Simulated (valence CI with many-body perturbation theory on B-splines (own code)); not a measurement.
# E1 transitions of Sg¹⁰⁰⁺

Calculated by configuration interaction combined with many-body perturbation theory (CI+MBPT): four valence electrons over a frozen Dirac-Fock core [He], radial functions for each j: 11 s, 11 p, 9 d, 7 f, 5 g, 2 h, 1 i, with the one-electron correlation potential Σ1 (screened to all orders), the two-electron term Σ2, the three-electron term Σ3, Breit, model QED; selected single and double excitations, second order for the rest (own B-spline code, finite nucleus).

The last digits are not significant, and no measured levels were compared; by estimate large intervals hold to a few tenths of a per cent, small ones and those within an open d or f shell to about a per cent. Among the levels kept, up to 270 cm⁻¹ of a level comes from second order outside the variational space, and about a tenth of that is noise between levels of different J, which matters for small intervals.

Lines 51 to 100 of 265 in falling wavelength, among levels below 282680 × 10³ cm⁻¹, chosen from the strongest by gf and those to the six lowest levels. Wavelengths and rates use the calculated energies. Electric multipoles are in the length gauge, E1 and E2 with the static RPA response of the core. Weak lines are less certain than strong ones. Lines between different terms over intervals too small for the method are left out, as are lines whose strength nearly cancels.

Levels are named by their leading jj configuration (3d3/2^4 stands for four electrons in 3d with j = 3/2), which in mixed levels can hold well under half, so a name can repeat and another be missing. Letters in brackets count levels of one name in rising energy.

| λ vac (nm) | Upper | Lower | A (s⁻¹) | S (a.u.) |
| --- | --- | --- | --- | --- |
| 1.957 | (2s 2p1/2 2p3/2^2) J=1 [b] | (2s^2 2p3/2^2) J=2 | 1.94e+09 | 2.15e-05 |
| 1.953 | (2s 2p1/2^2 3d5/2) J=3 | (2s 2p1/2^2 3p3/2) J=2 | 9.33e+11 | 2.40e-02 |
| 1.944 | (2p1/2 2p3/2^3) J=1 | (2s 2p3/2^3) J=2 | 9.98e+10 | 1.09e-03 |
| 1.928 | (2s 2p1/2^2 3d5/2) J=2 | (2s 2p1/2^2 3p3/2) J=1 | 9.58e+11 | 1.70e-02 |
| 1.927 | (2s^2 2p1/2 3d5/2) J=2 | (2s^2 2p1/2 3p3/2) J=1 | 9.91e+11 | 1.75e-02 |
| 1.920 | (2s^2 2p1/2 3d5/2) J=3 | (2s^2 2p1/2 3p3/2) J=2 | 1.05e+12 | 2.57e-02 |
| 1.918 | (2s^2 2p1/2 3d5/2) J=2 | (2s^2 2p1/2 3p3/2) J=2 | 1.27e+11 | 2.21e-03 |
| 1.909 | (2p1/2 2p3/2^3) J=2 | (2s 2p3/2^3) J=2 | 6.55e+10 | 1.13e-03 |
| 1.883 | (2s 2p1/2^2 3d5/2) J=2 | (2s 2p1/2^2 3p3/2) J=2 | 1.20e+11 | 1.98e-03 |
| 1.819 | (2p1/2^2 2p3/2^2) J=0 | (2s 2p1/2 2p3/2^2) J=1 [b] | 3.39e+11 | 1.01e-03 |
| 1.810 | (2s 2p1/2^2 2p3/2) J=1 | (2s^2 2p1/2 2p3/2) J=2 | 1.21e+11 | 1.06e-03 |
| 1.779 | (2s 2p1/2^2 2p3/2) J=1 | (2s^2 2p1/2 2p3/2) J=1 | 2.53e+10 | 2.11e-04 |
| 1.651 | (2p1/2^2 2p3/2^2) J=2 | (2s 2p1/2 2p3/2^2) J=3 | 2.15e+11 | 2.39e-03 |
| 1.567 | (2p1/2^2 2p3/2^2) J=2 | (2s 2p1/2 2p3/2^2) J=2 [a] | 5.98e+10 | 5.68e-04 |
| 0.5714 | (2s^2 2p1/2 3d3/2) J=1 | (2s 2p1/2^2 3s) J=0 | 5.03e+11 | 1.39e-04 |
| 0.4935 | (2s^2 2p1/2 3d3/2) J=1 | (2s^2 2p1/2 3p1/2) J=0 | 3.09e+13 | 5.50e-03 |
| 0.4827 | (2s 2p1/2^2 3d3/2) J=1 | (2s 2p1/2^2 3p1/2) J=0 | 3.41e+13 | 5.67e-03 |
| 0.4817 | (2s 2p1/2^2 3p3/2) J=1 | (2s 2p1/2^2 3s) J=0 | 4.68e+13 | 7.74e-03 |
| 0.4815 | (2s 2p1/2^2 3d3/2) J=1 | (2s 2p1/2^2 3p1/2) J=1 | 1.74e+13 | 2.88e-03 |
| 0.4810 | (2s 2p1/2^2 3d3/2) J=2 | (2s 2p1/2^2 3p1/2) J=1 | 5.10e+13 | 1.40e-02 |
| 0.4789 | (2s^2 2p1/2 3d3/2) J=2 | (2s^2 2p1/2 3p1/2) J=1 | 5.15e+13 | 1.40e-02 |
| 0.4737 | (2s^2 2p1/2 3d3/2) J=1 | (2s^2 2p1/2 3p1/2) J=1 | 1.83e+13 | 2.88e-03 |
| 0.4709 | (2s^2 2p1/2 3p3/2) J=2 | (2s^2 2p1/2 3s) J=1 | 7.61e+13 | 1.96e-02 |
| 0.4704 | (2s^2 2p1/2 3p3/2) J=1 | (2s^2 2p1/2 3s) J=1 | 2.59e+13 | 3.99e-03 |
| 0.4704 | (2s 2p1/2^2 3p3/2) J=2 | (2s 2p1/2^2 3s) J=1 | 7.55e+13 | 1.94e-02 |
| 0.4700 | (2s^2 2p1/2 3p3/2) J=1 | (2s^2 2p1/2 3s) J=0 | 5.14e+13 | 7.90e-03 |
| 0.4676 | (2s 2p1/2^2 3p3/2) J=1 | (2s 2p1/2^2 3s) J=1 | 2.64e+13 | 4.00e-03 |
| 0.4485 | (2s^2 2p1/2 3d5/2) J=2 | (2s 2p1/2^2 3s) J=1 | 1.05e+12 | 2.34e-04 |
| 0.4252 | (2s 2p1/2^2 3p3/2) J=1 | (2s^2 2p1/2 3p1/2) J=0 | 1.78e+12 | 2.02e-04 |
| 0.2049 | (2s^2 2p1/2 4p1/2) J=1 | (2s^2 2p1/2 3d3/2) J=1 | 2.70e+13 | 3.44e-04 |
| 0.2040 | (2s^2 2p1/2 4p1/2) J=1 | (2s^2 2p1/2 3d3/2) J=2 | 1.31e+14 | 1.65e-03 |
| 0.2039 | (2s^2 2p1/2 4p1/2) J=0 | (2s^2 2p1/2 3d3/2) J=1 | 1.55e+14 | 6.47e-04 |
| 0.2027 | (2s^2 2p1/2 4s) J=0 | (2s^2 2p1/2 3p3/2) J=1 | 4.28e+14 | 1.76e-03 |
| 0.2026 | (2s^2 2p1/2 4s) J=1 | (2s^2 2p1/2 3p3/2) J=1 | 7.10e+13 | 8.73e-04 |
| 0.2025 | (2s^2 2p1/2 4s) J=1 | (2s^2 2p1/2 3p3/2) J=2 | 3.58e+14 | 4.40e-03 |
| 0.1614 | (2s^2 2p3/2^2) J=2 | (2s 2p1/2^2 2p3/2) J=1 | 2.38e+12 | 2.47e-05 |
| 0.1591 | (2s^2 2p3/2^2) J=0 | (2s 2p1/2^2 2p3/2) J=1 | 5.09e+12 | 1.01e-05 |
| 0.1583 | (2s^2 2p3/2^2) J=2 | (2s 2p1/2^2 2p3/2) J=2 | 2.52e+12 | 2.47e-05 |
| 0.1457 | (2s^2 2p1/2 4s) J=1 | (2s^2 2p1/2 3p1/2) J=0 | 3.99e+13 | 1.83e-04 |
| 0.1440 | (2s^2 2p1/2 4s) J=0 | (2s^2 2p1/2 3p1/2) J=1 | 1.21e+14 | 1.78e-04 |
| 0.1440 | (2s^2 2p1/2 4s) J=1 | (2s^2 2p1/2 3p1/2) J=1 | 8.08e+13 | 3.57e-04 |
| 0.1412 | (2s 2p1/2 2p3/2^2) J=2 [a] | (2s^2 2p1/2 2p3/2) J=2 | 2.47e+12 | 1.72e-05 |
| 0.1410 | (2s 2p1/2 2p3/2^2) J=2 [a] | (2s^2 2p1/2 2p3/2) J=1 | 1.52e+14 | 1.05e-03 |
| 0.1407 | (2s^2 2p1/2 4p1/2) J=1 | (2s^2 2p1/2 3s) J=1 | 3.76e+14 | 1.55e-03 |
| 0.1406 | (2s^2 2p1/2 4p1/2) J=1 | (2s^2 2p1/2 3s) J=0 | 2.10e+14 | 8.65e-04 |
| 0.1406 | (2s 2p1/2 2p3/2^2) J=3 | (2s^2 2p1/2 2p3/2) J=2 | 1.49e+14 | 1.43e-03 |
| 0.1405 | (2s 2p1/2 2p3/2 3s) J=1 [a] | (2s^2 2p1/2 3s) J=1 | 1.45e+13 | 5.97e-05 |
| 0.1405 | (2s 2p1/2 2p3/2 3s) J=1 [a] | (2s^2 2p1/2 3s) J=0 | 2.65e+13 | 1.09e-04 |
| 0.1402 | (2s^2 2p1/2 4p1/2) J=0 | (2s^2 2p1/2 3s) J=1 | 5.90e+14 | 8.03e-04 |
| 0.1399 | (2s 2p1/2 2p3/2 3s) J=2 [b] | (2s^2 2p1/2 3s) J=1 | 4.51e+13 | 3.05e-04 |

The calculation behind this took 2.6 min on one thread of Arm Neoverse V2. The host was shared with other jobs, which can slow a run.
